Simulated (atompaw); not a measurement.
Building the PAW (atompaw) potential for Nb (Z = 41) (PBE, scalar-relativistic).

| Quantity | Value |
| --- | --- |
| Element | niobium (Nb) |
| Generator | atompaw 4.2.0.5 |
| Type | PAW |
| Functional | PBE |
| Relativity | scalar-relativistic |
| Frozen core | [Ar] 3d10 |
| Valence charge | 13 |
| Reference configuration | 4s2 4p6 4d3 5s2 5p0 |
| Partial waves | 4s (bound): rc 1.95 bohr; 5s (bound): rc 2.05 bohr; 4p (bound): rc 2.25 bohr; 5p (bound, empty): rc 2.25 bohr; 4d (bound): rc 2.25 bohr; 4d channel at -0.05 Ry: rc 2.25 bohr |
| Local potential | troulliermartins scheme with l = 3 at 0 Ry, radius 1.75 bohr |
| Core correction | smooth core density matched at 2.20 bohr |
| Augmentation charge | besselshape compensation charge, radius 2.15 bohr; PAW radius 2.25 bohr; waves and projectors: custom rrkj gramschmidtortho |

All-electron outer shells of the reference configuration (PBE, scalar-relativistic, ld1.x):

| shell | level (eV) | outermost node (bohr) | outermost maximum (bohr) |
| --- | --- | --- | --- |
| 3p | -349.45 | 0.17 | 0.39 |
| 3d | -198.92 | – | 0.33 |
| 4s | -60.83 | 0.53 | 1.04 |
| 4p | -36.82 | 0.54 | 1.12 |
| 5s | -4.68 | 1.40 | 3.00 |
| 4d | -4.64 | 0.55 | 1.45 |
| 5p | -1.46 | 1.61 | 3.95 |

Task: Does this generation succeed?

Result: No. atompaw 4.2.0.5 stopped with "atompaw: The overlap operator has at least one negative eigenvalue!": the overlap operator built from these waves and projectors is not positive definite.

Cost: the atompaw run behind this lasted 3.3 s of wall time on one thread (processor not recorded).
